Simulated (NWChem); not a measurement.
System: AlH3O2F2; SMILES of its parts O.[OH][Al]([F])[F]

Input file for NWChem:

```
start job
memory heap 200 mb stack 900 mb global 1100 mb
geometry units angstroms noautoz
  Al     0.022278    -0.257193     0.145806
  F      0.993963     1.073137     0.464290
  F     -1.508069    -0.232263     0.825960
  O      0.718056    -1.777191    -0.133795
  H      1.657376    -1.953958    -0.171270
  O     -0.644253     0.520518    -1.537007
  H     -1.600820     0.627097    -1.416812
  H     -0.266396     1.411855    -1.589900
end
basis spherical
  * library def2-svp
end
dft
  xc r2scan
  grid coarse
  iterations 150
  mulliken
end
task dft gradient
```

Output (shortened):

```
             Northwest Computational Chemistry Package (NWChem) 7.3.0
             --------------------------------------------------------

 C1  symmetry detected

                             Geometry "geometry" -> ""
                             -------------------------

 Output coordinates in angstroms (scale by  1.889725989 to convert to a.u.)

  No.       Tag          Charge          X              Y              Z
 ---- ---------------- ---------- -------------- -------------- --------------
    1 Al                  13.0000    -0.01065673    -0.21781330     0.16012416
    2 F                    9.0000     1.46032557     0.28766509     0.78947649
    3 F                    9.0000    -1.37951219     0.44719715     0.85954446
    4 O                    8.0000    -0.16430218    -1.76248772    -0.52035486
    5 H                    1.0000     0.54890228    -2.39132993    -0.62461357
    6 O                    8.0000     0.01660513     1.16039070    -1.24727347
    7 H                    1.0000    -0.75686349     1.72155338    -1.08093317
    8 H                    1.0000     0.80075470     1.70436545    -1.07622917

 Effective nuclear repulsion energy (a.u.)     251.2701181091

                                 NWChem DFT Module
                                 -----------------

 Summary of "ao basis" -> "ao basis" (spherical)
 ------------------------------------------------------------------------------
       Tag                 Description            Shells   Functions and Types
 ---------------- ------------------------------  ------  ---------------------
 Al                         def2-svp                 8       18   4s3p1d
 F                          def2-svp                 6       14   3s2p1d
 O                          def2-svp                 6       14   3s2p1d
 H                          def2-svp                 3        5   2s1p

            General Information
            -------------------
          SCF calculation type: DFT
          Wavefunction type:  closed shell.
          No. of atoms     :     8
          No. of electrons :    50
           Alpha electrons :    25
            Beta electrons :    25
          Charge           :     0
          Spin multiplicity:     1
          Use of symmetry is: off; symmetry adaption is: off
          Maximum number of iterations: 150
          AO basis - number of functions:    89
                     number of shells:    41
          Convergence on energy requested:  1.00D-06
          Convergence on density requested:  1.00D-05
          Convergence on gradient requested:  5.00D-04

              XC Information
              --------------
                      r^2SCAN Method XC Functional
               r^2SCAN metaGGA Exchange Functional  1.000
                     r^2SCAN Correlation Potential  1.000

             Grid Information
             ----------------
          Grid used for XC integration:  coarse
          Radial quadrature: Mura-Knowles
          Angular quadrature: Lebedev.
          Tag              B.-S. Rad. Rad. Pts. Rad. Cut. Ang. Pts.
          ---              ---------- --------- --------- ---------
          Al                  1.25       70           8.0       302
          F                   0.50       35          10.0       302
          O                   0.60       35          10.0       302
          H                   0.35       35          11.0       302
          Grid pruning is: on
          Number of quadrature shells:   315
          Spatial weights used:  Erf1

      Superposition of Atomic Density Guess
      -------------------------------------

 Sum of atomic energies:        -591.25658471

      Non-variational initial energy
      ------------------------------

 Total energy =    -592.044169
 1-e energy   =   -1321.842972
 2-e energy   =     478.528685
 HOMO         =      -0.511378
 LUMO         =      -0.023786

     ---------------------------------------------
      Total Density - Mulliken Population Analysis
     ---------------------------------------------

    Atom       Charge   Shell Charges
 -----------   ------   -------------------------------------------------------
    1 Al  13    11.38   2.00  1.99  0.47  0.01  5.93  0.49  0.20  0.29
    2 F    9     9.68   1.99  1.15  0.79  3.56  2.18  0.00
    3 F    9     9.68   1.99  1.15  0.79  3.56  2.18  0.00
    4 O    8     8.87   1.99  1.10  0.64  3.15  1.99  0.00
    5 H    1     0.65   0.52  0.07  0.06
    6 O    8     8.46   1.99  1.07  0.58  2.97  1.84  0.00
    7 H    1     0.64   0.51  0.07  0.06
    8 H    1     0.64   0.51  0.07  0.06

[...]

                         DFT ENERGY GRADIENTS

    atom               coordinates                        gradient
                 x          y          z           x          y          z
   1 Al     -0.020138  -0.411607   0.302591   -0.000062  -0.000092  -0.000306
   2 F       2.759615   0.543608   1.491894   -0.000471  -0.000169  -0.000211
   3 F      -2.606900   0.845080   1.624303    0.000452  -0.000010  -0.000142
   4 O      -0.310486  -3.330619  -0.983328    0.001928  -0.001414  -0.000164
   5 H       1.037275  -4.518958  -1.180348   -0.001815   0.001971   0.000424
   6 O       0.031379   2.192820  -2.357005    0.000027   0.003463   0.001560
   7 H      -1.430265   3.253264  -2.042667    0.001959  -0.001929  -0.000528
   8 H       1.513207   3.220784  -2.033778   -0.002020  -0.001820  -0.000633
```

Level: r2SCAN/def2-SVP. The geometry was optimised at PBE0/def2-SVP.
